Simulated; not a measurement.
The same path of CH5BFN + H2 (11 atoms, charge 0, multiplicity 1) was run 3 times with different band settings. Lost on the way: H10–H11. Made: B1–H10, N2–H11.

All numbers below come from an electronic-structure code, RKS B3LYP-D4/def2-SVP.

Relaxed end points:

```xyz
11
Properties=species:S:1:pos:R:3
B -0.035 0.479 0.076
N 0.060 0.384 1.472
H -0.722 0.138 2.064
H 0.918 0.582 1.974
F 1.082 0.837 -0.593
C -1.344 0.173 -0.742
H -1.176 -0.696 -1.403
H -2.222 -0.045 -0.115
H -1.593 1.020 -1.403
H 0.100 -3.072 1.436
H 0.142 -2.312 1.407
```

```xyz
11
Properties=species:S:1:pos:R:3
B 0.041 -0.566 -0.024
N -0.004 -0.345 1.648
H -0.798 -0.827 2.075
H -0.071 0.652 1.872
F 1.228 0.097 -0.366
C -1.290 0.113 -0.612
H -2.222 -0.353 -0.245
H -1.348 1.198 -0.395
H -1.304 0.013 -1.710
H 0.119 -1.790 -0.135
H 0.857 -0.705 2.067
```

Common settings: spring 5.0 eV/Å²; optimiser quadratic models (default); force threshold 0.05 eV/Å; iteration limit 60; end points relaxed.

| run | movable images | climbing image | start path |
| --- | --- | --- | --- |
| 1 | 7 | yes | through a guess of the saddle point |
| 2 | 8 | no | through a guess of the saddle point |
| 3 | 7 | yes | straight line |

(1) What does each run give, and how far can it be trusted?

## Answers

(1) Run 1: converged after 25 iterations, highest image 1.892 eV above the first end. The profile has 3 maxima (images 1, 5, 7) with wells between them (images 3, 6): this band takes more than one step, which may be the mechanism or a detour left from its start path. Neighbouring images differ by up to 1.8 eV, so the band resolves the path poorly. A vibrational analysis at the climbing image gives one clearly imaginary mode, 1427i cm⁻¹: a first-order saddle point.
Run 2: converged after 17 iterations, highest image 1.259 eV above the first end. No image climbed, so the highest image needn't sit at the top of the path.
Run 3: converged after 23 iterations, highest image 1.892 eV above the first end. The profile has 2 maxima (images 1, 4) with wells between them (image 2): this band takes more than one step, which may be the mechanism or a detour left from its start path. Neighbouring images differ by up to 1.8 eV, so the band resolves the path poorly. Another band between the same ends (7 images) ends at a top of the same energy, where a vibrational analysis finds 1 clearly imaginary mode.
The orbitals stay closed-shell, which can raise the energy where a bond breaks towards radicals; this wasn't checked here.

Wall time of the runs: B3LYP-D4/def2-SVP relaxation (2 runs, 11 atoms), 34 to 35 s each; B3LYP-D4/def2-SVP vibrational analysis, 1.7 min; B3LYP-D4/def2-SVP path search (3 runs, 11 atoms), 4 to 5.1 min each. They ran on 2 threads of Intel Xeon Platinum 8488C (Sapphire Rapids). Launch command: `dft run input.yaml --threads 2 --pin off --max-ram 3072MiB --backend cpu --events-out ev --progress --plain --runs-dir out`. Each time covers all that its run computed. The hosts were shared, so the times are rough. The program was a development build.
